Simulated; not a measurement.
Values are calculated unless marked as measured or tabulated.
Species: U+. Configuration: [Rn] 5f3 7s2 (the NIST ground configuration).

Code: a radial shooting solver on a logarithmic mesh with Libxc functionals. Model: scalar-relativistic Kohn-Sham, PW91, spin-polarised, spherical densities, point nucleus; open shells are filled with parallel spins first (spin-orbit coupling, left out, can overturn this in heavy ions).

Energy parts (hartree):
total: -27981.1640
kinetic: 32953.9103
electron-nucleus: -70849.0412
Hartree: 10387.8898
exchange-correlation: -473.9229

Orbitals (lengths in bohr, moments of r in powers of bohr):
| orbital | occ. | eigenvalue (hartree) | <r^2> | <r> |
|---|---|---|---|---|
| 1s down | 1 | -4267.566 | 0.0002612 | 0.01363 |
| 1s up | 1 | -4267.566 | 0.0002612 | 0.01363 |
| 2s up | 1 | -798.1425 | 0.003904 | 0.05726 |
| 2s down | 1 | -798.1423 | 0.003904 | 0.05726 |
| 2p up | 3 | -662.6611 | 0.003496 | 0.05340 |
| 2p down | 3 | -662.6610 | 0.003496 | 0.05340 |
| 3s up | 1 | -201.7175 | 0.02501 | 0.1478 |
| 3s down | 1 | -201.7081 | 0.02501 | 0.1478 |
| 3p up | 3 | -164.1311 | 0.02685 | 0.1521 |
| 3p down | 3 | -164.1213 | 0.02685 | 0.1521 |
| 3d up | 5 | -131.6401 | 0.02236 | 0.1383 |
| 3d down | 5 | -131.6325 | 0.02236 | 0.1383 |
| 4s up | 1 | -51.60324 | 0.1155 | 0.3201 |
| 4s down | 1 | -51.59692 | 0.1156 | 0.3201 |
| 4p up | 3 | -39.33218 | 0.1351 | 0.3449 |
| 4p down | 3 | -39.32690 | 0.1351 | 0.3449 |
| 4d up | 5 | -27.02094 | 0.1475 | 0.3580 |
| 4d down | 5 | -27.01521 | 0.1474 | 0.3580 |
| 4f up | 7 | -13.97263 | 0.1473 | 0.3546 |
| 4f down | 7 | -13.96349 | 0.1472 | 0.3546 |
| 5s up | 1 | -11.68726 | 0.4974 | 0.6672 |
| 5s down | 1 | -11.65521 | 0.4961 | 0.6663 |
| 5p up | 3 | -7.90361 | 0.6343 | 0.7519 |
| 5p down | 3 | -7.86020 | 0.6321 | 0.7506 |
| 5d up | 5 | -3.93237 | 0.8880 | 0.8844 |
| 5d down | 5 | -3.87656 | 0.8844 | 0.8824 |
| 6s up | 1 | -2.06056 | 2.398 | 1.466 |
| 6s down | 1 | -1.99889 | 2.420 | 1.472 |
| 6p up | 3 | -1.14499 | 3.638 | 1.800 |
| 6p down | 3 | -1.09644 | 3.715 | 1.818 |
| 5f up | 3 | -0.41820 | 2.576 | 1.445 |
| 7s up | 1 | -0.37116 | 14.96 | 3.658 |
| 7s down | 1 | -0.36027 | 15.47 | 3.720 |
| 5f down | 0 | -0.35971 | 2.748 | 1.482 |
| 6d up | 0 | -0.33179 | 9.317 | 2.838 |
| 6d down | 0 | -0.30989 | 9.984 | 2.934 |
| 7p up | 0 | -0.21486 | 26.46 | 4.863 |
| 7p down | 0 | -0.20970 | 27.40 | 4.949 |

The highest occupied level is 7s down at -9.803 eV. The density falls to 0.001 e/bohr^3 at r = 4.97 bohr. Summed over all electrons, <r^2> = 83.73 bohr^2, which gives a Langevin (diamagnetic) susceptibility term of -66.3 x 10^-6 cm^3/mol. Spin moment in Bohr magnetons: 3.

The calculation behind this took 0.45 s of wall time on one thread (processor not recorded).
